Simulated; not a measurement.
The multiplicity was assumed; other spin states weren't computed.

Species: Mg2O2 cluster started as a rhombus (charge 0, multiplicity 1), formula Mg₂O₂.

Question: How many basis functions does frozen-core CCSD(T)/def2-TZVPP // B3LYP-D3(BJ)/def2-SVP use, how many core orbitals are frozen, and how many electrons are correlated?

Answer: 126 basis functions and 4 frozen orbitals, which leaves 32 correlated electrons. Core time is of the order of seconds.
